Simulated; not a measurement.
Born–Oppenheimer molecular dynamics of ClGe₂H₇O (11 atoms, charge 0, multiplicity 1). It starts at the highest image of a converged band. Of that band: Neighbouring images differ by up to 2.1 eV, so the band resolves the path poorly. A vibrational analysis at the climbing image gives one clearly imaginary mode, 1248i cm⁻¹: a first-order saddle point.

The calculation used RKS PBE-D4/def2-SVP.

| Item | Value |
| --- | --- |
| ensemble | NVE (velocity Verlet) |
| time step | 0.5 fs |
| steps asked | 200 |
| starting velocities drawn for | 100 K |
| seed | 4791 |

First frame:

```xyz
11
Properties=species:S:1:pos:R:3
Ge 0.096 -0.290 0.061
Ge 0.181 0.117 2.754
H -1.111 -0.202 3.556
H 1.393 -0.504 3.519
H 0.378 1.659 2.763
H 1.598 0.018 -0.076
O -1.341 0.777 0.210
H -1.836 0.674 -0.633
Cl -0.457 -1.006 -2.019
H 0.120 -2.030 0.529
H 0.066 -1.407 1.365
```

**Question.** What does the run give?

**Answer.** The run went to its last step.

| Item | Value |
| --- | --- |
| steps done | 200 |
| time covered | 100 fs |
| mean temperature over the second half | 1676 K |
| spread of the potential energy over the second half | 25.0 meV per atom |
| mean potential energy of the second half above the start | -166.7 meV per atom |

The conserved energy stayed within 0.038 meV per atom of its start (net change 0.0029 meV per atom), so the integration is sound. The kinetic energy rose, since the run started high on the potential surface and went downhill. It ends in pieces (ClGe2H5O + H2), so much of that is their flight and rotation, not heat. A run of 0.1 ps of so small a system gives no equilibrium averages. The orbitals stay closed-shell, which can raise the energy where a bond breaks towards radicals; this wasn't checked here.

**Question.** What happens to the structure?

**Answer.** Between its relaxed ends the band would form Ge1–H10, Ge2–H11 and break Ge1–Ge2, H10–H11. These pairs go: Ge1–H10 1.80 → 10.24 Å, Ge2–H11 2.06 → 9.69 Å, Ge1–Ge2 2.72 → 2.36 Å, H10–H11 1.04 → 0.78 Å. In the last frame they stand as before the step (other bonds may differ from the relaxed reactants and products). Also parted: Ge1–H11 1.72 → 9.68 Å. It ends as ClGe2H5O + H2. Pairs count as bonded within 1.25 times the sum of covalent radii (0.12 Å more for H–H). Another seed would give other details.

**Question.** How do temperature and energy run in time?

**Answer.** 
| time (fs) | T (K) | potential energy less start (eV) | conserved less start (meV/atom) |
| --- | --- | --- | --- |
| 0 | 100 | 0.000 | 0.00 |
| 5 | 69 | 0.036 | 0.02 |
| 10 | 98 | 0.003 | 0.02 |
| 15 | 303 | -0.235 | 0.02 |
| 20 | 714 | -0.714 | -0.01 |
| 25 | 990 | -1.035 | 0.00 |
| 30 | 1090 | -1.152 | 0.00 |
| 35 | 1188 | -1.266 | -0.01 |
| 40 | 1277 | -1.369 | 0.00 |
| 45 | 1292 | -1.386 | 0.01 |
| 50 | 1307 | -1.404 | -0.02 |
| 55 | 1339 | -1.442 | 0.00 |
| 60 | 1429 | -1.545 | 0.02 |
| 65 | 1552 | -1.689 | -0.02 |
| 70 | 1617 | -1.765 | -0.02 |
| 75 | 1634 | -1.785 | 0.02 |
| 80 | 1707 | -1.869 | 0.01 |
| 85 | 1865 | -2.053 | -0.01 |
| 90 | 2030 | -2.245 | -0.02 |
| 95 | 1999 | -2.209 | 0.01 |
| 100 | 1873 | -2.063 | 0.00 |

Time of the run: 4.9 min on 4 threads of Arm Neoverse V1, on a shared host, peak memory 0.23 GiB.
